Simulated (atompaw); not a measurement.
## Cutoff test, chromium, PAW (atompaw)

chromium (Cr), PAW, made with atompaw 4.2.0.5 (PBE, scalar-relativistic). Core [Ar], reference 3d5 4s0 4p1. Waves: 4s (bound, empty): rc 3.00 bohr; 4s channel at 1 Ry: rc 3.00 bohr; 4p (bound): rc 3.00 bohr; 4p channel at 4.95 Ry: rc 3.00 bohr; 3d (bound): rc 1.65 bohr; 3d channel at 0.05 Ry: rc 1.65 bohr. Local part: bessel scheme, radius 2.60 bohr. Core correction: smooth core density matched at 2.25 bohr. Augmentation charge: gaussian compensation charge, radius 2.65 bohr; PAW radius 3.00 bohr; waves and projectors: custom rrkj vanderbiltortho.

The pseudo-atom Hamiltonian at the reference potential is diagonalised in spherical Bessel functions j_l(qr) that vanish at 20 bohr, with q² up to the cutoff. All-electron valence levels (Ry): 4s -0.3637, 4p -0.1269, 3d -0.3139.

Question: How do the lowest levels (Ry) of each channel move with the cutoff, and are there ghosts?

Answer:

| cutoff (Ry) | s #1 | s #2 | p #1 | d #1 | d #2 | f #1 | Σ f·Δε (mRy) |
| --- | --- | --- | --- | --- | --- | --- | --- |
| 8 | -0.3637 | -0.0284 | -0.1269 | 0.0147 | 0.0924 | 0.0814 | 1643.1 |
| 12 | -0.3638 | -0.0284 | -0.1269 | 0.0047 | 0.0698 | 0.0814 | 1593.2 |
| 18 | -0.3638 | -0.0284 | -0.1269 | -0.1474 | 0.0285 | 0.0814 | 832.6 |
| 25 | -0.3638 | -0.0284 | -0.1269 | -0.2681 | 0.0252 | 0.0814 | 229.1 |
| 40 | -0.3638 | -0.0284 | -0.1269 | -0.3133 | 0.0244 | 0.0814 | 2.9 |
| 50 | -0.3638 | -0.0284 | -0.1269 | -0.3135 | 0.0244 | 0.0814 | 2.1 |
| 60 | -0.3638 | -0.0284 | -0.1269 | -0.3138 | 0.0244 | 0.0814 | 0.6 |
| 80 | -0.3638 | -0.0284 | -0.1269 | -0.3139 | 0.0244 | 0.0814 | 0.2 |
| 400 | -0.3638 | -0.0284 | -0.1269 | -0.3139 | 0.0244 | 0.0814 | 0.0 |

Result: no extra level below or beside the all-electron valence levels (s, p, d, f tested); 10 mRy is reached at 35 Ry and 1 mRy at 60 Ry.

Timing: the atompaw run behind this took 4.9 s on one thread (processor not recorded).
